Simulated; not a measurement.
The numbers below are computed, except where a source is named.
Fl I, configuration [Rn] 5f14 6d8 7s2 7p2 7d2 (a chosen configuration; the ground configuration is not known). Level of theory: Dirac Kohn-Sham, LDA (Slater exchange, Perdew-Wang correlation), spin-unpolarised, spherical densities, point nucleus; open shells are shared between the two j in proportion to 2j + 1 (a radial shooting solver on a logarithmic mesh with Libxc functionals).

X-ray form factor f0, the Fourier transform of the density (f0(0) = 114):

| sin(theta)/lambda (1/angstrom) | f0 (electrons) |
|---|---|
| 0.05 | 111.620 |
| 0.1 | 107.284 |
| 0.15 | 102.476 |
| 0.2 | 97.343 |
| 0.25 | 92.179 |
| 0.3 | 87.206 |
| 0.4 | 78.190 |
| 0.5 | 70.472 |
| 0.6 | 63.884 |
| 0.8 | 53.408 |
| 1 | 45.686 |
| 1.25 | 38.709 |
| 1.5 | 33.558 |
| 2 | 25.770 |

Run time: the run behind this took 0.24 s (wall time) on one thread of Arm Neoverse V2. The host was shared with other jobs.
